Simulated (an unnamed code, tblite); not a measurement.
Cost and result up the ladder for Ga(NMe3)F3 (C3H9F3GaN) (17 atoms). Charge 0, multiplicity 1. Geometry: PBE-D4/def2-SVP.

Cartesian coordinates in Å:
```
Ga -1.391 -0.653 -1.090
N 0.136 0.064 0.107
C -0.332 1.340 0.697
C 0.393 -0.958 1.148
C 1.317 0.266 -0.765
H 0.447 1.780 1.356
H -1.254 1.145 1.277
H -0.574 2.042 -0.123
H -0.537 -1.120 1.724
H 0.669 -1.908 0.652
H 1.210 -0.633 1.828
H 1.582 -0.701 -1.232
H 1.049 0.981 -1.565
H 2.179 0.654 -0.180
F -1.546 0.682 -2.254
F -2.693 -0.824 0.111
F -0.655 -2.157 -1.691
```

The unnamed code on 4 threads of AMD EPYC on a shared host; xTB runs through tblite. Times are rough, summed over both states, and most runs start from the orbitals of an earlier one. B2PLYP/def2-TZVP serves as the yardstick here, not as an exact answer. The other state is a doublet.

The xTB rows come from tblite. Correlated methods freeze 16 core orbitals; core or outer-core shells of Ga are correlated, in sets that lack core-valence functions.

Raw xTB energies of ions are shifted by several eV.

```tsv
level	functions	wall time
GFN2-xTB	46	-
GFN1-xTB	55	-
PBE-D4/def2-TZVP (with forces)	319	51 s
PBE0-D4/def2-TZVP	319	94 s
B2PLYP/def2-TZVP	319	2 min
```

Estimate what each level gives for the vertical IE (eV).


```
                         level  vertical IE (eV)  difference from B2PLYP/def2-TZVP (eV)
                      GFN2-xTB             15.14                                   3.89
                      GFN1-xTB             15.17                                   3.93
PBE-D4/def2-TZVP (with forces)             10.54                                  -0.71
             PBE0-D4/def2-TZVP             11.10                                  -0.15
              B2PLYP/def2-TZVP             11.25                                   0.00
```
